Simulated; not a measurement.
Cartesian coordinates in Å:
```
Ge 0.0616 -1.0022 1.4232
C 0.2133 0.0594 -0.2125
N 1.1780 0.2287 -1.0285
Si -0.2648 1.1679 -1.5446
H -1.0887 -1.9979 1.2225
H -0.2851 -0.0403 2.5674
H 1.3837 -1.7319 1.6955
H -0.2037 2.6338 -1.3916
H -0.9942 0.6827 -2.7314
```

Charge 0, multiplicity 1.

Task: List the ωB97M-V/def2-TZVPP orbital energies in eV. (An estimate is asked.)

Result: the program gave: Occupied: -10866.76, -1807.36, -1362.62, -1210.34, -1210.34, -1210.33, -395.01, -282.83, -174.39, -148.43, -123.65, -123.62, -123.62, -102.57, -102.54, -102.52, -36.46, -36.43, -36.43, -36.37, -36.36, -28.84, -19.53, -17.56, -16.05, -13.83, -13.78, -12.68, -12.31, -11.90, -11.35, -8.43. Lowest empty: 1.20, 1.22, 2.26, 2.75, 2.99, 3.19, 3.39, 3.45.

Wall-clock times of runs on this molecule (9 atoms): B97M-V/def2-TZVPP single point, 8 s; wB97M-V/def2-TZVPP single point, 12 s. They ran on 4 threads (processor not recorded). The program was a development build.
